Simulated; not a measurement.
Reactions of CH8SiSn (`C[SiH2][SnH3]`).

Program: an electronic-structure code. Geometries: PBE0-D4/def2-TZVP. ΔE: electronic, gas phase. CBS: MP2 limit from def2 TZ/QZ plus the TZ coupled-cluster correction, frozen cores. This one scheme is used for every species. Functionals use def2-TZVPP. def2 core potentials past Kr. For Br, Ge, Sb, Sn, Te outer-core shells are correlated without core-valence functions, which leaves a few kJ/mol of doubt a bond. Scalar relativity is left out up to krypton. Each species was taken in one conformer, which may not be the lowest.

```json
{"reaction": "`C[SiH2][SnH3]` + CH₃SH → `C[S][SnH3]` + `C[SiH3]`", "HF/CBS(def2) (eV)": "-0.41", "PBE-D4 (eV)": "-0.23", "B2PLYP (eV)": "-0.32", "r2SCAN-D4 (eV)": "-0.29", "CCSD(T)/CBS(def2) (eV)": "-0.31"}
{"reaction": "`C[SiH2][SnH3]` + `C=CCO` → `C=C(C)CO` + `[SiH3][SnH3]`", "HF/CBS(def2) (eV)": "0.24", "PBE-D4 (eV)": "0.24", "B2PLYP (eV)": "0.25", "r2SCAN-D4 (eV)": "0.25", "CCSD(T)/CBS(def2) (eV)": "0.26"}
{"reaction": "`C[SiH2][SnH3]` + `[CH3][GeH]` → `C[CH2][GeH]` + `[SiH3][SnH3]`", "HF/CBS(def2) (eV)": "0.49", "PBE-D4 (eV)": "0.52", "B2PLYP (eV)": "0.52", "r2SCAN-D4 (eV)": "0.55", "CCSD(T)/CBS(def2) (eV)": "0.51"}
{"reaction": "`C[SiH2][SnH3]` + `C=CS` → `C=CS[SiH2]C` + `[SnH4]`", "HF/CBS(def2) (eV)": "-0.40", "PBE-D4 (eV)": "-0.29", "B2PLYP (eV)": "-0.35", "r2SCAN-D4 (eV)": "-0.35", "CCSD(T)/CBS(def2) (eV)": "-0.32"}
{"reaction": "`C[SiH2][SnH3]` + `OBO` → `C[SiH2]B(O)O` + `[SnH4]`", "HF/CBS(def2) (eV)": "0.67", "PBE-D4 (eV)": "0.58", "B2PLYP (eV)": "0.64", "r2SCAN-D4 (eV)": "0.59", "CCSD(T)/CBS(def2) (eV)": "0.67"}
{"reaction": "`C[SiH2][SnH3]` + `C#CN` → `C#C[NH][SnH3]` + `C[SiH3]`", "HF/CBS(def2) (eV)": "0.06", "PBE-D4 (eV)": "0.33", "B2PLYP (eV)": "0.17", "r2SCAN-D4 (eV)": "0.24", "CCSD(T)/CBS(def2) (eV)": "0.20"}
{"reaction": "`C[SiH2][SnH3]` + `N=CS` → `N=C[S][SnH3]` + `C[SiH3]`", "HF/CBS(def2) (eV)": "-0.39", "PBE-D4 (eV)": "-0.26", "B2PLYP (eV)": "-0.34", "r2SCAN-D4 (eV)": "-0.32", "CCSD(T)/CBS(def2) (eV)": "-0.33"}
{"reaction": "`C[SiH2][SnH3]` + `[SiH3]Br` → `C[SiH2][SiH2]Br` + `[SnH4]`", "HF/CBS(def2) (eV)": "0.27", "PBE-D4 (eV)": "0.17", "B2PLYP (eV)": "0.25", "r2SCAN-D4 (eV)": "0.20", "CCSD(T)/CBS(def2) (eV)": "0.28"}
{"reaction": "`C[SiH2][SnH3]` + `[SH][SbH2]` → `C[SiH2][SbH][SH]` + `[SnH4]`", "HF/CBS(def2) (eV)": "-0.05", "PBE-D4 (eV)": "-0.09", "B2PLYP (eV)": "-0.07", "r2SCAN-D4 (eV)": "-0.09", "CCSD(T)/CBS(def2) (eV)": "-0.08"}
{"reaction": "`C[SiH2][SnH3]` + `[SiH3][TeH]` → `C[SiH2][Te][SiH3]` + `[SnH4]`", "HF/CBS(def2) (eV)": "-0.43", "PBE-D4 (eV)": "-0.40", "B2PLYP (eV)": "-0.41", "r2SCAN-D4 (eV)": "-0.44", "CCSD(T)/CBS(def2) (eV)": "-0.43"}
```

Largest T1 diagnostic: 0.015, for `N=C[S][SnH3]`.

Wall-clock times of runs on species here (5 to 13 atoms): PBE-D4/def2-TZVPP single point (24 runs), 0.4 to 3.8 s each; PBE0-D4/def2-TZVPP single point (24 runs), 0.35 to 4.9 s each; r2SCAN-D4/def2-TZVPP single point (24 runs), 0.65 to 8.5 s each; PBE0-D4/def2-TZVP relaxation (24 runs), 2.6 s to 2.2 min each; CCSD(T)/def2-TZVPP single point (24 runs), 1.4 s to 4.1 min each; PBE0-D4/def2-TZVP vibrational analysis (18 runs), 7.5 s to 3.3 min each. They ran on 2 to 4 threads of various AMD EPYC, Arm Neoverse and Intel Xeon processors (where recorded). Some hosts were shared, and the program was a development build.
